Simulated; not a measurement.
The numbers below are computed, except where a source is named.
Bh+, configuration [Rn] 5f14 6d3 7s2 6f1 (not the ground configuration). Level of theory: Dirac Kohn-Sham, PBE, spin-unpolarised, spherical densities, finite nucleus; open shells fill j = l - 1/2 first; Fermi nuclear charge, rms radius 5.97 fm (estimated from 0.836 A^(1/3) + 0.57 fm) (a radial shooting solver on a logarithmic mesh with Libxc functionals).

Normalised radial functions P(r) = r R(r) (large component), r in bohr:

| r | 6d5/2 | 6f5/2 |
|---|---|---|
| 0.001328 | 0.0000 | 0.0000 |
| 0.001873 | 0.0001 | 0.0000 |
| 0.002663 | 0.0002 | 0.0000 |
| 0.003756 | 0.0004 | 0.0000 |
| 0.005299 | 0.0011 | 0.0000 |
| 0.007534 | 0.0028 | 0.0000 |
| 0.01063 | 0.0067 | 0.0000 |
| 0.01499 | 0.0157 | 0.0001 |
| 0.02132 | 0.0348 | 0.0003 |
| 0.03007 | 0.0693 | 0.0008 |
| 0.04241 | 0.1208 | 0.0021 |
| 0.06031 | 0.1722 | 0.0054 |
| 0.08507 | 0.1664 | 0.0116 |
| 0.12 | 0.0409 | 0.0206 |
| 0.1706 | -0.1715 | 0.0270 |
| 0.2407 | -0.2328 | 0.0200 |
| 0.3395 | 0.0292 | -0.0057 |
| 0.4827 | 0.3497 | -0.0365 |
| 0.6809 | 0.2211 | -0.0434 |
| 0.9605 | -0.3017 | -0.0175 |
| 1.366 | -0.7305 | 0.0317 |
| 1.927 | -0.7573 | 0.0928 |
| 2.718 | -0.5002 | 0.1672 |
| 3.864 | -0.2039 | 0.2537 |
| 5.451 | -0.0478 | 0.3341 |
| 7.689 | -0.0055 | 0.3733 |
| 10.93 | -0.0002 | 0.2566 |
| 15.42 | 0.0000 | 0.0895 |
| 21.75 | 0.0000 | 0.0126 |

6d5/2 (empty): eigenvalue -17.718 eV, 3 radial nodes at r = 0.129, 0.330, 0.799 bohr, <r> = 2.01 bohr, 90 % of the charge inside 3.02 bohr. 6f5/2: eigenvalue -2.507 eV, 2 radial nodes at r = 0.319, 1.10 bohr, <r> = 7.88 bohr, 90 % of the charge inside 11.7 bohr.

Run time: the run behind this took 0.33 s of wall time on one thread (processor not recorded).
